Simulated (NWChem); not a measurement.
Species: CH3NO3Si; SMILES N1=CO[Si]1(O)O

```xyz
9

O      0.0403     1.3588    -1.3012
Si    -0.0688     0.3501    -0.0039
O     -0.0294     1.3550     1.3006
N     -1.1499    -1.0792     0.0286
C     -0.0280    -1.7321     0.0089
O      1.1233    -0.9762    -0.0291
H      0.1831     0.9281    -2.1615
H     -0.3569     0.9638     2.1290
H      0.1127    -2.8336     0.0215
```
Atoms are numbered in this order, from 1.

Computed with NWChem. Structure relaxed at the PBE-D3(BJ)/def2-SVP level. B3LYP is NWChem's, with the RPA form of VWN correlation. Atomic charges in e: unrestrained fits to the electrostatic potential beside Mulliken populations; buried atoms are poorly determined by the fit.

Q: Estimate the computed values for B3LYP/def2-SVP. Quantities: ESP O1; Mulliken O1; ESP Si2; Mulliken Si2; ESP O3; Mulliken O3; ESP N4; Mulliken N4; ESP C5; Mulliken C5; relative RMS misfit of the potential (%).

A: 
```
Item                                      Result
----------------------------------------  ------
ESP O1                                     -0.67
Mulliken O1                                -0.36
ESP Si2                                     1.34
Mulliken Si2                                0.81
ESP O3                                     -0.67
Mulliken O3                                -0.36
ESP N4                                     -0.78
Mulliken N4                                -0.37
ESP C5                                      0.52
Mulliken C5                                 0.24
relative RMS misfit of the potential (%)      16
```
